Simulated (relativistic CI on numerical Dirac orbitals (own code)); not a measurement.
# Energy levels of Ra LXXXIII

Method of calculation: Dirac-Coulomb-Breit CI, KLI orbitals optimised for each configuration, model QED, unscaled Slater integrals (own radial code, finite nucleus).

Configurations in the expansion (outside the closed core 1s2): 2s²2p², 2s2p³, 2p⁴, 2s²2p3s, 2p³3s, 2s²2p3p, 2p³3p, 2s²2p3d, 2p³3d, 2s2p²3s, 2s2p²3p, 2s2p²3d, 2s²2p4s, 2s²2p4p, 2s²2p4d, 2s²2p4f, 2s²3s², 2s²3s3p, 2s²3s3d, 2s²2p5s, 2s²3p², 2s2p²4s, 2s²2p5p, 2s²2p5d, 2s²2p5f, 2s²2p5g, 2s2p²4p, 2s²3p3d, 2s2p²4d, 2s2p²4f, 2s2p3s², 2s²3d², 2s2p3s3p, 2s2p3s3d, 2s2p3p², 2s2p3p3d. Levels of other configurations are missing.

The lowest level is 2s²2p² ³P0, with 68 % of that term; Hund's rules for 2s²2p² give ³P with J = 0, in agreement.

| No. | Configuration | Term | J | E (eV) | % | Landé g | jj configuration (%) |
| --- | --- | --- | --- | --- | --- | --- | --- |
| 1 | 2s²2p² | ³P | 0 | 0.0 | 68 |  | 2p1/2^2 (100) |
| 2 | 2s²2p² | ³P | 1 | 3209.9 | 100 | 1.454 | 2p1/2 2p3/2 (100) |
| 3 | 2s²2p² | ¹D | 2 | 3227.3 | 66 | 1.112 | 2p1/2 2p3/2 (100) |
| 4 | 2s2p³(2P°) | ³P° | 2 | 3619.6 | 49 | 1.459 | 2s 2p3/2 (100) |
| 5 | 2s2p³(2P°) | ¹P° | 1 | 3732.5 | 32 | 1.108 | 2s 2p3/2 (100) |
| 6 | 2s²2p² | ³P | 2 | 6479.2 | 65 | 1.278 | 2p3/2^2 (99) |
| 7 | 2s²2p² | ¹S | 0 | 6561.0 | 67 |  | 2p3/2^2 (99) |
| 8 | 2s2p³(4S°) | ⁵S° | 2 | 6796.2 | 51 | 1.532 | 2s 2p1/2 2p3/2^2 (100) |
| 9 | 2s2p³(2D°) | ³D° | 3 | 6843.1 | 100 | 1.274 | 2s 2p1/2 2p3/2^2 (100) |
| 10 | 2s2p³(2P°) | ³P° | 0 | 6932.7 | 100 |  | 2s 2p1/2 2p3/2^2 (100) |
| 11 | 2s2p³(4S°) | ³S° | 1 | 6961.3 | 54 | 1.290 | 2s 2p1/2 2p3/2^2 (100) |
| 12 | 2s2p³(2D°) | ¹D° | 2 | 6967.6 | 74 | 1.026 | 2s 2p1/2 2p3/2^2 (100) |
| 13 | 2s2p³(2P°) | ³P° | 1 | 6973.9 | 65 | 1.262 | 2s 2p1/2 2p3/2^2 (100) |
| 14 | 2p⁴ | ³P | 2 | 7400.8 | 67 | 1.285 | 2p3/2^2 (99) |
| 15 | 2p⁴ | ¹S | 0 | 7485.2 | 65 |  | 2p3/2^2 (99) |
| 16 | 2s2p³(2P°) | ³P° | 2 | 10142.8 | 51 | 1.427 | 2s 2p3/2^3 (100) |
| 17 | 2s2p³(2P°) | ¹P° | 1 | 10254.5 | 35 | 1.131 | 2s 2p3/2^3 (100) |
| 18 | 2p⁴ | ³P | 1 | 10637.8 | 100 | 1.454 | 2p1/2 2p3/2^3 (100) |
| 19 | 2p⁴ | ¹D | 2 | 10655.4 | 67 | 1.105 | 2p1/2 2p3/2^3 (100) |
| 20 | 2p⁴ | ³P | 0 | 13948.7 | 66 |  | 2p3/2^4 (100) |
| 21 | 2s²2p3s | ³P° | 0 | 15833.4 | 100 |  | 2p1/2 3s (100) |
| 22 | 2s²2p3s | ³P° | 1 | 15837.1 | 67 | 1.281 | 2p1/2 3s (100) |
| 23 | 2s²2p3p | ³D | 1 | 15950.4 | 74 | 0.614 | 2p1/2 3p1/2 (100) |
| 24 | 2s²2p3p | ³P | 0 | 16018.4 | 67 |  | 2p1/2 3p1/2 (99) |
| 25 | 2s2p²(3P)<4P>3s | ⁵P | 1 | 16214.8 | 39 | 1.968 | 2s 2p1/2^2 3s (100) |
| 26 | 2s2p²(3P)<4P>3s | ³P | 0 | 16267.2 | 67 |  | 2s 2p1/2^2 3s (99) |
| 27 | 2s2p²(1S)<2S>3p | ³P° | 1 | 16343.7 | 33 | 1.302 | 2s 2p1/2^2 3p1/2 (100) |
| 28 | 2s2p²(1S)<2S>3p | ³P° | 0 | 16345.7 | 53 |  | 2s 2p1/2^2 3p1/2 (100) |
| 29 | 2s²2p3p | ³D | 2 | 16928.9 | 51 | 1.131 | 2p1/2 3p3/2 (100) |
| 30 | 2s²2p3p | ³P | 1 | 16930.0 | 49 | 1.491 | 2p1/2 3p3/2 (100) |
| 31 | 2s²2p3d | ³F° | 2 | 17007.6 | 75 | 0.730 | 2p1/2 3d3/2 (100) |
| 32 | 2s²2p3d | ³D° | 1 | 17036.3 | 50 | 0.823 | 2p1/2 3d3/2 (100) |
| 33 | 2s²2p3d | ³P° | 2 | 17255.0 | 45 | 1.288 | 2p1/2 3d5/2 (94) |
| 34 | 2s²2p3d | ³F° | 3 | 17261.2 | 45 | 1.081 | 2p1/2 3d5/2 (100) |
| 35 | 2s2p²(1S)<2S>3p | ³P° | 2 | 17315.7 | 35 | 1.464 | 2s 2p1/2^2 3p3/2 (94) |
| 36 | 2s2p²(3P)<4P>3p | ³D° | 1 | 17320.8 | 29 | 1.145 | 2s 2p1/2^2 3p3/2 (100) |
| 37 | 2s2p²(1S)<2S>3d | ³D | 1 | 17391.8 | 48 | 0.478 | 2s 2p1/2^2 3d3/2 (100) |
| 38 | 2s2p²(1S)<2S>3d | ³D | 2 | 17397.5 | 30 | 1.082 | 2s 2p1/2^2 3d3/2 (100) |
| 39 | 2s2p²(1S)<2S>3d | ³D | 3 | 17635.0 | 39 | 1.311 | 2s 2p1/2^2 3d5/2 (100) |
| 40 | 2s2p²(1S)<2S>3d | ³D | 2 | 17655.6 | 26 | 1.040 | 2s 2p1/2^2 3d5/2 (100) |
| 41 | 2s²2p3s | ³P° | 2 | 19118.6 | 99 | 1.453 | 2p3/2 3s (99) |
| 42 | 2s²2p3s | ¹P° | 1 | 19130.4 | 66 | 1.108 | 2p3/2 3s (99) |
| 43 | 2s²2p3p | ³P | 1 | 19262.2 | 49 | 1.437 | 2p3/2 3p1/2 (98) |
| 44 | 2s²2p3p | ³D | 2 | 19263.1 | 48 | 1.125 | 2p3/2 3p1/2 (98) |
| 45 | 2s2p²(3P)<4P>3s | ⁵P | 2 | 19391.2 | 83 | 1.701 | 2s 2p1/2 2p3/2 3s (99) |

Energies count from the lowest computed level; ° marks odd parity. Percentages are summed over parent terms; the parents shown are those of the largest component, closed shells are left out there, and <> holds an intermediate term. Filled j subshells are mostly left out of the jj labels.

The mean weight of the leading LS term, summed over parents, in these 45 levels is 60 %, and that of the leading jj configuration (from the same eigenvectors) 99 %, so jj coupling describes them better and the LS labels are nominal.

At this charge energies of transitions that change n are usually good to better than 1 %, and those within a shell (Δn = 0) to a few per cent.

LS names give the leading component of a level, which can be under half, so a name can repeat, a term be missing and a line seem to break the LS rules.

The run behind this took 5.2 s on one thread (processor not recorded).
